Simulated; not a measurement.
A set of 12 reactions (carbene extrusion), with CCSD(T)/CBS values in kJ/mol:

```csv
reaction,ΔE
`C[SiH]1NCS1` → `[CH2]` (triplet) + `C1N[SiH2]S1`,489.7
`FC[SiH2]F` → `[CH]F` + `F[SiH3]`,379.9
`CCC[TeH]` → `[CH2]` (triplet) + `CC[TeH]`,437.5
`[CH3][AlH][NH][SiH2]C` → `[CH2]` (triplet) + `C[SiH2][NH][AlH2]`,479.8
`[CH3][Al]([CH3])[CH2]Cl` → `[CH3][Al]([CH3])[Cl]` + `[CH2]` (triplet),242.2
`CC(F)C=N` → `[CH2]` (triplet) + `N=CCF`,454.5
`COC(=O)O` → `[CH2]` (triplet) + `O=C(O)O`,392.6
`CC(Cl)CCl` → `ClCCCl` + `[CH2]` (triplet),449.6
`C[O][Zn][O]C` → `[CH2]` (triplet) + `C[O][Zn][OH]`,366.9
`[CH3][GeH]([OH])[F]` → `[CH2]` (triplet) + `[OH][GeH2][F]`,485.4
`CO[Si](C)(N)Cl` → `[CH2]` (triplet) + `CO[SiH](N)Cl`,491.5
`C[SiH](F)O[SiH2]O` → `[CH2]` (triplet) + `O[SiH2]O[SiH2]F`,492.4
```

Computed with an electronic-structure code on PBE0-D4/def2-TZVP structures; ΔE is electronic, products minus reactants. CCSD(T)/CBS is the MP2 limit (def2-TZVPP, def2-QZVPP) plus CCSD(T) − MP2 in def2-TZVPP, frozen cores. This one scheme is used for every species. Functionals use def2-TZVPP. B3LYP here is the variant with VWN-RPA as its local correlation; programs differ in this. Triplets are unrestricted, without spin–orbit coupling. def2 core potentials past Kr. For Ge, Te outer-core shells are correlated without core-valence functions, which leaves a few kJ/mol of doubt a bond. Scalar relativity is left out up to krypton. Each species was taken in one conformer, which may not be the lowest. Close contacts that the SMILES don't draw, and that count in the energies: Cl···Al 2.50 Å in `[CH3][Al]([CH3])[CH2]Cl`.

(1) Give the mean, mean absolute and largest difference (level minus CCSD(T)/CBS, kJ/mol) for: PBE-D4, r2SCAN-D4, PBE0-D4, ωB97X-V, ωB97M-V, B2PLYP, PBE, r2SCAN, PBE0, B3LYP, MP2/def2-TZVPP, CCSD/def2-TZVPP, CCSD(T)/def2-TZVPP, HF/def2-QZVPP. (Best estimate.)

The largest T1 diagnostic in the set is 0.018, for `[CH]F` (customary mark 0.02).

CCSD(T)/CBS is a level of theory with its own doubt, and the functionals carry their triple-zeta basis error, so these figures describe this set and don't rank the functionals.

Results:

(1) The program gave:
```csv
level,mean,mean absolute,largest
PBE-D4,7.9,7.9,19.3
r2SCAN-D4,-17.1,21.0,-24.9
PBE0-D4,0.0,4.7,25.7
ωB97X-V,10.0,10.0,17.5
ωB97M-V,3.1,3.2,6.3
B2PLYP,-9.5,9.5,-13.3
PBE,1.3,4.2,13.7
r2SCAN,-19.0,22.6,-26.7
PBE0,-5.8,9.3,21.0
B3LYP,-16.8,16.8,-23.9
MP2/def2-TZVPP,2.5,3.5,18.5
CCSD/def2-TZVPP,-22.0,22.0,-25.9
CCSD(T)/def2-TZVPP,-11.0,11.0,-12.7
HF/def2-QZVPP,-142.1,142.1,-166.0
```

Wall times of runs on species here (3 to 15 atoms): PBE-D4/def2-TZVPP single point (26 runs), 0.5 to 4.3 s each on 2 to 4 threads, plus one NVIDIA H100 GPU for 2 of the runs; wB97X-V/def2-TZVPP single point (26 runs), 0.96 to 13 s each on 2 to 4 threads, plus one NVIDIA H100 GPU for 2 of the runs; MP2/def2-QZVPP single point (19 runs), 3.9 to 32 s each on 2 to 4 threads, plus one NVIDIA H100 GPU for 2 of the runs; PBE0-D4/def2-TZVP vibrational analysis (18 runs), 1.9 s to 3.2 min each on 2 to 4 threads. They ran on various AMD EPYC, Arm Neoverse and Intel Xeon processors (where recorded). Some hosts and some GPUs were shared, so the times are rough. The program was a development build.
